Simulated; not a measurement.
Born–Oppenheimer molecular dynamics of C$_{3}$H$_{10}$FNSi (16 atoms, charge 0, multiplicity 1). It goes on from the last frame of an earlier run, with new velocities.

Computed with RKS BLYP-D4/6-31G.

- ensemble: NVE (Milne-controlled integrator)
- time step: 0.5 fs
- steps asked: 100
- starting velocities drawn for: 300 K
- seed: 594104

Frames 1 fs apart, positions in Å, forces in eV/Å.

Velocities at 0 fs (Å/ps):

```
C 2.54 0.67 -1.26
C -5.22 -2.90 -3.05
C -5.13 -2.79 6.67
F 1.24 2.22 -1.28
Si -1.35 1.79 1.57
N 2.40 -3.84 -0.62
H -12.67 -1.79 -8.75
H 40.80 0.45 -14.77
H 3.66 14.18 5.82
H 10.25 0.54 -10.26
H -24.75 -7.82 -16.28
H 22.77 15.52 17.32
H 28.47 6.52 -5.59
H -6.13 -19.60 21.98
H 19.35 16.94 -32.42
H -7.74 -3.46 3.73
```

```xyz
16
Properties=species:S:1:pos:R:3:forces:R:3 time_fs=0 energy_less_start_eV=0.000 T=300
C 0.055 -1.160 1.217 -0.67 -0.17 0.34
C 0.582 -0.192 0.166 0.14 0.47 0.10
C 1.386 -0.925 -0.863 0.34 0.23 -0.89
F 0.509 -1.840 -1.605 -0.27 -0.08 -0.10
Si -0.764 0.904 -0.734 -0.66 -1.86 -0.73
N -1.421 2.106 0.322 -0.09 2.62 1.26
H 0.895 -1.683 1.713 -0.10 -0.21 -0.12
H -0.681 -1.906 0.794 0.65 0.62 0.37
H -0.415 -0.537 1.981 -0.55 -0.21 0.44
H 1.252 0.555 0.669 -0.06 -0.29 -0.18
H 1.766 -0.201 -1.600 0.41 -0.18 -0.17
H 2.179 -1.566 -0.458 0.22 0.07 0.15
H -0.097 1.354 -2.015 0.08 0.17 -0.14
H -2.043 0.112 -1.066 0.48 0.07 -0.14
H -2.407 2.472 0.230 1.45 -0.51 0.26
H -0.737 2.779 0.780 -1.38 -0.76 -0.47
16
Properties=species:S:1:pos:R:3:forces:R:3 time_fs=1 energy_less_start_eV=-0.009 T=305
C 0.057 -1.159 1.216 -0.68 0.50 0.64
C 0.577 -0.195 0.163 0.36 0.74 0.28
C 1.381 -0.927 -0.857 0.76 0.24 -1.16
F 0.510 -1.838 -1.606 -0.28 -0.28 -0.01
Si -0.766 0.905 -0.732 -0.48 -1.99 -1.01
N -1.419 2.103 0.321 -0.05 2.46 1.17
H 0.882 -1.686 1.704 0.29 -0.29 0.09
H -0.638 -1.903 0.781 0.04 0.27 0.23
H -0.414 -0.524 1.988 -0.44 -0.53 0.12
H 1.262 0.554 0.657 -0.19 -0.37 -0.21
H 1.743 -0.210 -1.617 0.46 -0.22 0.05
H 2.203 -1.550 -0.441 -0.17 0.21 -0.07
H -0.069 1.361 -2.021 -0.11 0.07 0.09
H -2.047 0.093 -1.045 0.57 0.17 -0.18
H -2.381 2.487 0.199 0.96 -0.42 0.27
H -0.751 2.772 0.782 -1.04 -0.56 -0.31
16
Properties=species:S:1:pos:R:3:forces:R:3 time_fs=2 energy_less_start_eV=0.031 T=283
C 0.059 -1.158 1.216 -0.53 1.18 1.00
C 0.572 -0.197 0.160 0.52 0.92 0.39
C 1.377 -0.930 -0.852 1.11 0.27 -1.40
F 0.511 -1.836 -1.608 -0.30 -0.48 0.07
Si -0.768 0.906 -0.731 -0.28 -2.05 -1.19
N -1.417 2.102 0.322 0.06 1.80 0.88
H 0.873 -1.692 1.696 0.59 -0.32 0.27
H -0.595 -1.898 0.770 -0.64 -0.21 0.00
H -0.417 -0.516 1.997 -0.33 -0.80 -0.16
H 1.270 0.550 0.644 -0.26 -0.36 -0.18
H 1.725 -0.221 -1.633 0.49 -0.22 0.26
H 2.224 -1.532 -0.423 -0.50 0.28 -0.25
H -0.041 1.369 -2.026 -0.29 -0.02 0.29
H -2.045 0.075 -1.025 0.59 0.24 -0.24
H -2.346 2.498 0.171 0.10 -0.18 0.19
H -0.775 2.760 0.780 -0.37 -0.07 0.08
16
Properties=species:S:1:pos:R:3:forces:R:3 time_fs=3 energy_less_start_eV=0.133 T=226
C 0.060 -1.156 1.216 -0.26 1.56 1.29
C 0.567 -0.198 0.157 0.61 1.01 0.45
C 1.373 -0.932 -0.848 1.33 0.34 -1.59
F 0.512 -1.834 -1.609 -0.31 -0.67 0.13
Si -0.769 0.906 -0.730 -0.05 -2.04 -1.27
N -1.414 2.102 0.323 0.13 0.84 0.48
H 0.868 -1.700 1.691 0.70 -0.23 0.35
H -0.557 -1.895 0.759 -1.18 -0.63 -0.22
H -0.423 -0.516 2.004 -0.25 -0.94 -0.33
H 1.275 0.542 0.629 -0.25 -0.26 -0.10
H 1.711 -0.233 -1.647 0.52 -0.18 0.41
H 2.241 -1.512 -0.409 -0.71 0.25 -0.37
H -0.016 1.376 -2.029 -0.43 -0.09 0.42
H -2.038 0.060 -1.008 0.55 0.27 -0.30
H -2.311 2.507 0.144 -0.89 0.15 0.02
H -0.802 2.748 0.780 0.48 0.60 0.63
16
Properties=species:S:1:pos:R:3:forces:R:3 time_fs=4 energy_less_start_eV=0.231 T=172
C 0.061 -1.153 1.217 -0.03 1.39 1.37
C 0.563 -0.199 0.155 0.63 1.01 0.43
C 1.371 -0.934 -0.845 1.37 0.43 -1.71
F 0.513 -1.833 -1.610 -0.32 -0.84 0.17
Si -0.771 0.906 -0.730 0.19 -1.96 -1.26
N -1.412 2.103 0.325 0.05 0.09 0.15
H 0.870 -1.711 1.688 0.60 -0.04 0.31
H -0.531 -1.897 0.746 -1.39 -0.74 -0.26
H -0.432 -0.525 2.008 -0.23 -0.94 -0.37
H 1.278 0.532 0.614 -0.17 -0.07 0.03
H 1.702 -0.248 -1.657 0.55 -0.07 0.47
H 2.252 -1.489 -0.398 -0.77 0.11 -0.41
H 0.004 1.383 -2.027 -0.54 -0.14 0.50
H -2.025 0.048 -0.994 0.45 0.27 -0.36
H -2.284 2.517 0.117 -1.53 0.39 -0.13
H -0.824 2.741 0.786 1.13 1.11 1.07
16
Properties=species:S:1:pos:R:3:forces:R:3 time_fs=5 energy_less_start_eV=0.242 T=166
C 0.062 -1.148 1.220 0.08 0.65 1.12
C 0.560 -0.199 0.153 0.58 0.94 0.38
C 1.370 -0.936 -0.843 1.23 0.54 -1.77
F 0.513 -1.832 -1.611 -0.32 -0.97 0.19
Si -0.773 0.904 -0.730 0.46 -1.84 -1.19
N -1.409 2.103 0.326 -0.17 0.14 0.10
H 0.878 -1.722 1.689 0.34 0.22 0.19
H -0.518 -1.906 0.730 -1.22 -0.48 -0.07
H -0.443 -0.543 2.009 -0.27 -0.79 -0.26
H 1.280 0.521 0.598 -0.03 0.15 0.18
H 1.699 -0.263 -1.662 0.57 0.08 0.45
H 2.255 -1.465 -0.390 -0.68 -0.11 -0.37
H 0.020 1.389 -2.021 -0.60 -0.17 0.51
H -2.008 0.038 -0.983 0.30 0.22 -0.42
H -2.271 2.531 0.089 -1.45 0.35 -0.13
H -0.837 2.744 0.801 1.19 1.07 1.08
16
Properties=species:S:1:pos:R:3:forces:R:3 time_fs=6 energy_less_start_eV=0.199 T=190
C 0.063 -1.143 1.223 0.09 -0.41 0.62
C 0.557 -0.198 0.152 0.50 0.83 0.32
C 1.369 -0.937 -0.843 0.92 0.66 -1.76
F 0.514 -1.831 -1.612 -0.31 -1.06 0.20
Si -0.774 0.902 -0.731 0.72 -1.66 -1.06
N -1.407 2.104 0.328 -0.45 0.99 0.32
H 0.889 -1.731 1.691 0.03 0.46 0.04
H -0.516 -1.920 0.714 -0.81 0.00 0.27
H -0.456 -0.568 2.008 -0.35 -0.52 -0.04
H 1.281 0.512 0.584 0.10 0.37 0.32
H 1.701 -0.277 -1.664 0.58 0.27 0.35
H 2.251 -1.442 -0.386 -0.46 -0.39 -0.25
H 0.030 1.392 -2.009 -0.62 -0.18 0.47
H -1.988 0.030 -0.976 0.10 0.13 -0.48
H -2.271 2.548 0.060 -0.75 0.06 0.07
H -0.838 2.757 0.827 0.69 0.45 0.61
16
Properties=species:S:1:pos:R:3:forces:R:3 time_fs=7 energy_less_start_eV=0.193 T=193
C 0.065 -1.139 1.226 0.07 -1.40 0.04
C 0.554 -0.196 0.151 0.46 0.74 0.28
C 1.370 -0.938 -0.844 0.52 0.76 -1.70
F 0.514 -1.831 -1.613 -0.28 -1.09 0.20
Si -0.775 0.900 -0.732 0.95 -1.43 -0.87
N -1.405 2.106 0.330 -0.69 2.03 0.62
H 0.901 -1.736 1.694 -0.24 0.63 -0.08
H -0.522 -1.933 0.701 -0.36 0.47 0.59
H -0.473 -0.598 2.006 -0.45 -0.21 0.22
H 1.284 0.506 0.574 0.19 0.52 0.42
H 1.709 -0.289 -1.662 0.57 0.44 0.21
H 2.243 -1.423 -0.385 -0.15 -0.69 -0.07
H 0.034 1.394 -1.994 -0.60 -0.17 0.36
H -1.968 0.023 -0.974 -0.11 0.03 -0.52
H -2.278 2.566 0.032 0.10 -0.29 0.36
H -0.833 2.775 0.858 0.01 -0.33 -0.05
16
Properties=species:S:1:pos:R:3:forces:R:3 time_fs=8 energy_less_start_eV=0.229 T=173
C 0.066 -1.135 1.230 0.00 -2.06 -0.41
C 0.552 -0.194 0.150 0.48 0.71 0.31
C 1.371 -0.938 -0.847 0.16 0.84 -1.60
F 0.514 -1.832 -1.614 -0.24 -1.07 0.18
Si -0.776 0.897 -0.733 1.10 -1.19 -0.59
N -1.403 2.108 0.333 -0.85 2.72 0.81
H 0.910 -1.734 1.696 -0.40 0.70 -0.14
H -0.531 -1.942 0.693 0.01 0.78 0.79
H -0.494 -0.630 2.006 -0.49 0.05 0.40
H 1.287 0.505 0.567 0.17 0.56 0.44
H 1.722 -0.297 -1.658 0.53 0.57 0.06
H 2.234 -1.410 -0.384 0.14 -0.94 0.09
H 0.032 1.395 -1.974 -0.53 -0.14 0.19
H -1.948 0.017 -0.977 -0.32 -0.08 -0.55
H -2.284 2.581 0.008 0.74 -0.54 0.63
H -0.828 2.789 0.889 -0.50 -0.92 -0.60
16
Properties=species:S:1:pos:R:3:forces:R:3 time_fs=9 energy_less_start_eV=0.236 T=170
C 0.067 -1.134 1.234 -0.20 -2.27 -0.62
C 0.550 -0.191 0.149 0.59 0.75 0.39
C 1.371 -0.937 -0.851 -0.04 0.86 -1.43
F 0.514 -1.833 -1.615 -0.19 -1.00 0.16
Si -0.777 0.894 -0.735 1.12 -0.94 -0.24
N -1.402 2.113 0.335 -0.90 2.87 0.80
H 0.915 -1.726 1.697 -0.43 0.66 -0.13
H -0.540 -1.944 0.693 0.25 0.87 0.83
H -0.519 -0.662 2.010 -0.39 0.22 0.40
H 1.293 0.509 0.564 0.05 0.47 0.38
H 1.741 -0.299 -1.653 0.45 0.61 -0.03
H 2.226 -1.407 -0.382 0.30 -1.07 0.19
H 0.025 1.394 -1.954 -0.41 -0.07 -0.03
H -1.931 0.009 -0.985 -0.48 -0.16 -0.56
H -2.284 2.591 -0.011 1.01 -0.61 0.78
H -0.827 2.795 0.914 -0.73 -1.18 -0.90
16
Properties=species:S:1:pos:R:3:forces:R:3 time_fs=10 energy_less_start_eV=0.169 T=207
C 0.068 -1.134 1.237 -0.53 -2.04 -0.56
C 0.549 -0.187 0.149 0.74 0.81 0.51
C 1.373 -0.936 -0.856 0.01 0.79 -1.20
F 0.514 -1.835 -1.615 -0.13 -0.88 0.13
Si -0.777 0.890 -0.736 0.98 -0.72 0.17
N -1.402 2.120 0.339 -0.82 2.47 0.58
H 0.917 -1.712 1.696 -0.33 0.50 -0.04
H -0.547 -1.938 0.701 0.36 0.75 0.72
H -0.549 -0.692 2.017 -0.13 0.28 0.22
H 1.299 0.518 0.565 -0.13 0.30 0.28
H 1.763 -0.295 -1.648 0.33 0.54 -0.03
H 2.221 -1.413 -0.379 0.24 -1.03 0.16
H 0.015 1.392 -1.933 -0.26 0.02 -0.28
H -1.919 0.001 -0.998 -0.56 -0.19 -0.55
H -2.274 2.595 -0.022 0.90 -0.50 0.80
H -0.833 2.789 0.931 -0.68 -1.11 -0.88
16
Properties=species:S:1:pos:R:3:forces:R:3 time_fs=11 energy_less_start_eV=0.067 T=263
C 0.069 -1.135 1.239 -0.92 -1.46 -0.33
C 0.548 -0.183 0.149 0.89 0.86 0.62
C 1.373 -0.934 -0.862 0.28 0.66 -0.89
F 0.514 -1.837 -1.616 -0.08 -0.71 0.09
Si -0.777 0.886 -0.738 0.71 -0.55 0.58
N -1.402 2.128 0.343 -0.63 1.54 0.16
H 0.915 -1.693 1.695 -0.10 0.26 0.11
H -0.551 -1.925 0.715 0.33 0.44 0.46
H -0.579 -0.719 2.027 0.22 0.30 -0.06
H 1.304 0.529 0.569 -0.31 0.10 0.16
H 1.789 -0.287 -1.644 0.16 0.37 0.04
H 2.218 -1.430 -0.374 0.01 -0.84 0.01
H 0.002 1.391 -1.915 -0.09 0.12 -0.55
H -1.912 -0.010 -1.017 -0.54 -0.15 -0.50
H -2.256 2.595 -0.026 0.43 -0.21 0.65
H -0.845 2.774 0.940 -0.34 -0.71 -0.54
```

Of the whole run (50 fs, mean temperature of the second half 223 K): The conserved energy stayed within 0.028 meV per atom of its start (net change -0.015 meV per atom), so the integration is sound. A run of 0.05 ps of so small a system gives no equilibrium averages. Limits of this set-up: no polarisation functions.

The run took 11 min on 1 thread of Arm Neoverse N1, with other jobs on the host, peak memory 0.12 GiB.
